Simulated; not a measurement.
Computed with an electronic-structure code on PBE0-D4/def2-TZVP structures; ΔE is electronic, products minus reactants. CCSD(T)/CBS is the MP2 limit (def2-TZVPP, def2-QZVPP) plus CCSD(T) − MP2 in def2-TZVPP, frozen cores. DFT in def2-TZVPP. B3LYP here is the variant with VWN-RPA as its local correlation; programs differ in this. For Ge, Se outer-core shells are correlated without core-valence functions, which leaves a few kJ/mol of doubt a bond. Scalar relativity is left out up to krypton. One conformer a species, not always the lowest.

Consider the formal exchange of groups at a Ge–C bond: `N=[C](S)[GeH3]` + `C#C[Se][SiH3]` → `[SiH3][Se][GeH3]` + `C#CC(=N)S`.

```
    level  ΔE (kcal/mol)
r2SCAN-D4          -25.1
 B3LYP-D4          -24.3
```

Task: What does CCSD(T)/CBS give? (Estimate.)

Result: The calculation gave: -23.5 kcal/mol. The listed levels differ from it by -1.6, -0.8 kcal/mol.

Largest T1 diagnostic among the species: 0.014.

In def2-TZVPP, CCSD(T) changes the Hartree–Fock value by +3.8 kcal/mol (the triples alone add +0.4 kcal/mol) and MP2 changes it by +3.1 kcal/mol. From PBE to PBE0 (25 % exact exchange), in def2-TZVPP and without D4, ΔE moves by −1.2 kcal/mol.

CCSD(T)/CBS has its own doubt, a few kJ/mol and more with outer-core shells, so smaller differences from it don't rank the levels.

Wall-clock times of runs on species here (8 to 9 atoms): PBE0-D4/def2-TZVPP single point (4 runs), 2.2 to 3.4 s each; PBE0-D4/def2-TZVP vibrational analysis (3 runs), 96 s to 2.3 min each. They ran on 2 to 4 threads of Arm Neoverse V2 or Intel Xeon Platinum 8581C. The hosts were shared, and the program was a development build.
